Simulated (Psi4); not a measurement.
C₄H₄N (SMILES [c-]1cc[nH]c1), charge -1, singlet, geometry from GFN2-xTB (a gas-phase anion, which may not be bound at this level).

The Psi4 input:
```
memory 2 GB

molecule {
-1 1
H    -0.02361208   -0.00903330    2.11033186
N    -0.01195216    0.01503237    1.09704447
C     0.01575145    1.13269334    0.24842767
C    -0.02097855   -1.08973227    0.28483805
C     0.02524534    0.80457479   -1.08776751
C     0.00064455   -0.64671222   -1.00864412
H     0.02635805    2.11162462    0.73353758
H    -0.04212282   -2.08743635    0.71986259
H    -0.00093481   -1.32532347   -1.86416783
}

set {
  basis 6-31g
}

energy('tpss')
print_variables()
```

Problem. Predict the number of basis functions from TPSS/6-31G run with Psi4 1.11.

Solution. 53

Problem. Give the nuclear repulsion energy at the level TPSS/6-31G.

Solution. 151.4540 Eh

Problem. What total energy does TPSS/6-31G give?

Solution. -209.4565 Eh

A gas-phase anion may not be bound at this level; its values then depend on the basis.
